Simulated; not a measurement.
Consider the formal exchange of groups at the Si–B bond: `[SiH3]B1C[SiH]1[SiH3]` + `[BH2][Al]([CH3])[CH3]` → `[CH3][Al]([CH3])[BH][SiH3]` + `[SiH3][SiH]1BC1`.

Gas-phase electronic energies from the program, PBE0-D4/def2-TZVP geometries. CCSD(T)/CBS is the MP2 limit (def2-TZVPP, def2-QZVPP) plus CCSD(T) − MP2 in def2-TZVPP, frozen cores. DFT in def2-TZVPP. B3LYP here is the variant with VWN-RPA as its local correlation; programs differ in this. Each species was taken in one conformer, which may not be the lowest.

Task: Is it downhill or uphill in electronic energy at CCSD(T)/CBS, and by how much? (An estimate is asked.)

Result: Computed: Uphill: ΔE = +8.0 kJ/mol.

Task: What do these levels give: PBE0-D4, PBE, B3LYP, CCSD(T)/def2-TZVPP, HF/CBS(def2), MP2/CBS(def2)? (Best estimate.)

Result: the program gave: PBE0-D4 5.2, PBE 3.0, B3LYP 5.1, CCSD(T)/def2-TZVPP 8.9, HF/CBS(def2) 6.8, MP2/CBS(def2) 11.4 kJ/mol.

Largest T1 diagnostic among the species: 0.015.

Wall-clock times of runs on species here (11 to 15 atoms): PBE0-D4/def2-TZVPP single point (4 runs), 1.6 to 4.1 s each; CCSD(T)/def2-TZVPP single point (4 runs), 3.8 to 13 min each. They ran on 2 to 4 threads of AMD EPYC 9R45 or Arm Neoverse V2. The hosts were shared, and the program was a development build.
